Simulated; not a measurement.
At2+, 83 electrons, occupied as [Hg] 6p3 (the NIST ground configuration). Calculated with a radial shooting solver on a logarithmic mesh with Libxc functionals: scalar-relativistic Kohn-Sham, LDA (Slater exchange, VWN5 correlation), spin-polarised, spherical densities, point nucleus; open shells are filled with parallel spins first (spin-orbit coupling, left out, can overturn this in heavy ions).

Unscreened Slater integrals over Kohn-Sham orbitals (cm^-1). They are taken over the spin-up orbitals. Empty in this configuration: 7s.

| integral | value |
|---|---|
| F0(6p,6p) | 84438 |
| F2(6p,6p) | 46359 |
| F0(6p,6s) | 92474 |
| G1(6p,6s) | 57811 |
| F0(6p,5d) | 103160 |
| F2(6p,5d) | 33608 |
| G1(6p,5d) | 11938 |
| G3(6p,5d) | 10591 |
| F0(6p,5p) | 105880 |
| F2(6p,5p) | 26754 |
| G0(6p,5p) | 4599.7 |
| G2(6p,5p) | 6262.0 |
| F0(6p,7s) | 55790 |
| G1(6p,7s) | 7115.3 |
| F0(6s,6s) | 104690 |
| F0(6s,5d) | 123440 |
| G2(6s,5d) | 24376 |
| F0(6s,5p) | 128050 |
| G1(6s,5p) | 10404 |
| F0(6s,7s) | 57715 |
| G0(6s,7s) | 3267.7 |
| F0(5d,5d) | 176290 |
| F2(5d,5d) | 92754 |
| F4(5d,5d) | 62390 |
| F0(5d,5p) | 194270 |
| F2(5d,5p) | 99514 |
| G1(5d,5p) | 122440 |
| G3(5d,5p) | 76561 |
| F0(5d,7s) | 60961 |
| G2(5d,7s) | 3230.7 |
| F0(5p,5p) | 220360 |
| F2(5p,5p) | 118850 |
| F0(5p,7s) | 61868 |
| G1(5p,7s) | 1816.6 |
| F0(7s,7s) | 46694 |

Derived for the open shells (J is the average intra-shell exchange parameter used in DFT+U). 6p: J = F2/5 = 9272 cm^-1.

Cost: the calculation behind this took 0.34 s of wall time on one thread (processor not recorded).
